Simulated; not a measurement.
NiCp(allyl) (C8H10Ni). Total charge 0; singlet. Geometry PBE0-D4/def2-SVP.

Cartesian coordinates in Å:
```
Ni 0.1514 0.1135 -0.0405
C -0.3470 -1.8792 0.2269
C -1.3672 -1.3116 -0.6144
C -1.9768 -0.2673 0.0959
C -1.3308 -0.1753 1.3766
C -0.3849 -1.2313 1.4897
H 0.3000 -2.7125 -0.0445
H -1.5952 -1.6255 -1.6319
H -2.7683 0.3884 -0.2638
H -1.5798 0.5432 2.1566
H 0.2390 -1.4538 2.3533
C 0.8346 1.9530 0.1894
C 1.1262 1.4073 -1.0832
C 1.8242 0.1765 -1.0906
H 1.5781 1.8954 0.9934
H 0.1356 2.7911 0.2664
H 0.6211 1.7749 -1.9838
H 2.6332 0.0015 -0.3712
H 1.9064 -0.3881 -2.0241
```

(1) Estimate the orbital energies around the gap (eV) with PBE-D4/def2-SVP, r2SCAN-D4/def2-TZVP, r2SCAN-D4/def2-TZVPD, r2SCANh-D4/def2-TZVP, PBE0-D4/def2-TZVPD.

## Answers

(1) 
```csv
orbital,PBE-D4/def2-SVP,r2SCAN-D4/def2-TZVP,r2SCAN-D4/def2-TZVPD,r2SCANh-D4/def2-TZVP,PBE0-D4/def2-TZVPD
HOMO−5,-6.53,-6.81,-6.83,-7.36,-8.13
HOMO−4,-5.87,-6.17,-6.18,-6.95,-7.93
HOMO−3,-5.76,-6.11,-6.12,-6.49,-7.28
HOMO−2,-4.95,-5.33,-5.34,-6.07,-6.93
HOMO−1,-4.89,-5.19,-5.21,-5.92,-6.77
HOMO,-4.05,-4.33,-4.35,-4.87,-5.55
LUMO,-1.99,-1.97,-1.99,-1.51,-0.96
LUMO+1,-0.39,-0.32,-0.37,0.03,0.30
LUMO+2,0.55,0.76,0.50,1.13,0.41
LUMO+3,0.71,0.83,0.70,1.21,0.78
LUMO+4,0.78,1.02,0.77,1.23,0.86
LUMO+5,1.66,1.93,0.91,2.17,1.05
```

Wall time of the runs with 19 atoms in the input: PBE-D4/def2-SVP single point, 6 s; r2SCAN-D4/def2-TZVP single point, 24 s; r2SCANh-D4/def2-TZVP single point, 33 s; PBE0-D4/def2-TZVPD single point, 36 s; r2SCAN-D4/def2-TZVPD single point, 39 s. They ran on 4 threads of Arm Neoverse N1. This isn't a like-for-like benchmark. The hosts were shared with other jobs. The program was a development build.
